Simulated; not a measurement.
Lv I, 116 electrons, occupied as [Rn] 5f14 6d10 7s2 7p4 (a chosen configuration; the ground configuration is not known).

Method: scalar-relativistic Kohn-Sham, Wu-Cohen GGA, spin-polarised, spherical densities, finite nucleus; open shells are filled with parallel spins first (spin-orbit coupling, left out, can overturn this in heavy ions); Fermi nuclear charge, rms radius 6.12 fm (estimated from 0.836 A^(1/3) + 0.57 fm); computed with a radial shooting solver on a logarithmic mesh with Libxc functionals.

Energy parts (hartree):
total: -51642.0021
kinetic: 70702.6798
electron-nucleus: -139724.9347
Hartree: 18108.0048
exchange-correlation: -727.7520

Orbitals (lengths in bohr, moments of r in powers of bohr; <r^-3> diverges for s and p1/2):
orbital  occ.  eigenvalue (hartree)  <r^-3>   <1/r>       <r>
1s up       1             -7790.102       -   206.3  0.009134
1s down     1             -7790.101       -   206.3  0.009134
2s up       1             -1615.453       -   48.66   0.03842
2s down     1             -1615.452       -   48.66   0.03842
2p up       3             -1180.270  138300   32.97   0.03966
2p down     3             -1180.270  138300   32.97   0.03966
3s up       1             -437.0752       -   17.13    0.1009
3s down     1             -437.0748       -   17.13    0.1009
3p up       3             -321.5945   36990   12.93    0.1118
3p down     3             -321.5941   36990   12.93    0.1118
3d up       5             -256.7226    3062   11.54    0.1037
3d down     5             -256.7222    3062   11.54    0.1037
4s up       1             -127.4172       -   7.454    0.2150
4s down     1             -127.4167       -   7.454    0.2150
4p up       3             -90.12049   10910   5.903    0.2447
4p down     3             -90.11997   10910   5.903    0.2447
4d up       5             -65.48863   856.0   5.255    0.2531
4d down     5             -65.48809   856.0   5.255    0.2530
4f up       7             -43.32371   200.9   4.881    0.2392
4f down     7             -43.32319   200.9   4.881    0.2392
5s up       1             -34.49772       -   3.546    0.4216
5s down     1             -34.49676       -   3.546    0.4216
5p up       3             -21.95979    3208   2.844    0.4927
5p down     3             -21.95889    3208   2.844    0.4927
5d up       5             -12.85617   225.3   2.436    0.5530
5d down     5             -12.85506   225.3   2.436    0.5530
6s up       1              -7.01858       -   1.650    0.8411
6s down     1              -7.01610       -   1.650    0.8411
5f up       7              -4.62126   40.61   2.020    0.6400
5f down     7              -4.61975   40.62   2.020    0.6399
6p up       3              -3.46726   709.1   1.264     1.050
6p down     3              -3.46465   709.4   1.264     1.050
6d up       5              -0.97086   33.28  0.9198     1.410
6d down     5              -0.96211   33.65  0.9245     1.401
7s up       1              -0.79997       -  0.6563     1.965
7s down     1              -0.77452       -  0.6635     1.948
7p up       3              -0.20837   65.31  0.4163     3.012
7p down     1              -0.16810   66.04  0.4155     3.043

The highest occupied level is 7p down at -4.574 eV. The density falls to 0.001 e/bohr^3 at r = 4.88 bohr. Spin moment in Bohr magnetons: 2. Summed over all electrons, <r^2> = 96.34 bohr^2, which gives a Langevin (diamagnetic) susceptibility term of -76.3 x 10^-6 cm^3/mol. The spin density at the nucleus is -116.1 e/bohr^3 (1s -3.6, 2s 1.8, 3s 1.1, 4s 0.2, 5s 0.8, 6s -0.4, 7s -115.8).

Time and hardware: the run behind this took 0.51 s of wall time on one thread (processor not recorded).
